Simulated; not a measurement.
Reaction (redistribution): `BB1CN1` + `C=C[SiH](F)OC` → `BO[SiH](F)C=C` + `CB1CN1`

Isolated molecules relaxed with PBE0-D4/def2-TZVP; ΔE leaves out vibrations. CCSD(T)/CBS adds triple-zeta CCSD(T) − MP2 to the extrapolated MP2 energy (def2 sets, frozen cores). DFT in def2-TZVPP. One conformer a species, not always the lowest.

```json
{"level": "PBE-D4", "ΔE (kJ/mol)": "-226.3"}
{"level": "ωB97X-V", "ΔE (kJ/mol)": "-234.8"}
{"level": "PBE", "ΔE (kJ/mol)": "-228.1"}
{"level": "CCSD/CBS(def2)", "ΔE (kJ/mol)": "-243.3"}
```

Problem. What does CCSD(T)/CBS give? (Estimate.)

Solution. Computed: -242.5 kJ/mol. The listed levels differ from it by 16.2, 7.7, 14.4, -0.8 kJ/mol.

Largest T1 diagnostic among the species: 0.015.

From PBE to PBE0 (25 % exact exchange), in def2-TZVPP and without D4, ΔE moves by −7.2 kJ/mol.

CCSD(T)/CBS has its own doubt, a few kJ/mol and more with outer-core shells, so smaller differences from it don't rank the levels.

Wall-clock times of runs on species here: PBE0-D4/def2-TZVP vibrational analysis (2 runs), 94 s to 2 min each. They ran on 2 threads of Arm Neoverse V1. Shared hosts; development build.
